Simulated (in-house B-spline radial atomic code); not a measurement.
Atomic self-consistent-field run: Cd2+. Method: Dirac-Kohn-Sham PBEsol, spherical fractional occupations, Fermi nucleus of rms radius 4.6087 fm. Calculated with a radial B-spline atomic code at the basis-set limit.

Command:
```bash
python run_scf.py task.json out
```
Settings (nuclear radius in fm, mass in u):
```
Z                48
configuration    [Kr] 4d10
hamiltonian      dirac
method           pbesol
spin_polarised   False
nucleus          fermi
rms_radius       4.6087
atomic_mass      113.90336
speed_of_light   137.035999084
```

Output (hartree, bohr):
```
 radial grid: 73 intervals, B-splines of order 8, outer radius 38.5185 bohr

 iter        energy (Eh)    residual
    1       -5583.854720    4.59e-01
    2       -5585.308225    4.79e-01
    3       -5592.212697    6.45e-02
    4       -5592.323842    2.05e-02
    5       -5592.332888    9.66e-03
    6       -5592.333784    1.73e-03
    7       -5592.333819    1.43e-03
    8       -5592.333889    3.04e-05
    9       -5592.333889    4.81e-07
   10       -5592.333889    2.32e-08

 total energy                     -5592.33389
 kinetic                            5863.4772
 electron-nucleus                 -13539.2564
 Hartree                            2235.0531
 exchange-correlation               -151.6078

 first-order corrections (not in the total)
   Gaunt                             4.2767
   retardation                      -0.4348
   frequency dependence             -0.0338
   self-energy                       2.8889
   Uehling                          -0.3646
   Wichmann-Kroll                    0.0070
   recoil                            0.0184

 orbital      occ     eigenvalue          <r>       <r^2>       <1/r>     <1/r^2>     <1/r^3>       r_max    small
 1s1/2      2.000      -974.3205    0.0304086  0.00125058     50.6207     5502.33           -     0.01968  3.09e-02
 2s1/2      2.000      -145.2058      0.13132   0.0203889     11.6875     625.484           -      0.1114  6.50e-03
 2p1/2      2.000      -135.2520     0.111247   0.0152062     11.6709      202.03           -     0.08598  6.52e-03
 2p3/2      4.000      -128.1849      0.11642   0.0165243     10.9336     162.906     3749.32     0.09032  6.25e-03
 3s1/2      2.000       -27.6177     0.358313    0.146982       4.102     120.957           -      0.3242  1.85e-03
 3p1/2      2.000       -23.6273     0.349609    0.142151      4.0097     38.8108           -      0.3106  1.79e-03
 3p3/2      4.000       -22.3653     0.360631    0.151033      3.8299     31.5468     681.253      0.3206  1.72e-03
 3d3/2      4.000       -15.2952     0.332775    0.131889      3.6702     17.0315     105.512       0.264  1.60e-03
 3d5/2      6.000       -15.0386     0.336301     0.13455     3.62371     16.5187     99.0697      0.2669  1.58e-03
 4s1/2      2.000        -4.5802     0.879492    0.876847     1.58162     24.0027           -      0.7956  4.78e-04
 4p1/2      2.000        -3.3007     0.939188     1.01061     1.46018     7.20114           -      0.8287  4.19e-04
 4p3/2      4.000        -3.0861     0.970239     1.07879     1.40184     5.86386     115.675      0.8538  3.96e-04
 4d3/2      4.000        -1.1343      1.24199     1.84879     1.08141     2.23345     11.1952      0.9747  2.50e-04
 4d5/2      6.000        -1.1079      1.25872     1.89989     1.06583     2.15302     10.3872      0.9855  2.45e-04
```


For the Dirac Hamiltonian the kinetic term is c α·p + (β - 1)c².

Run time: the run behind this needed 1.1 s of wall time on one thread (processor not recorded).
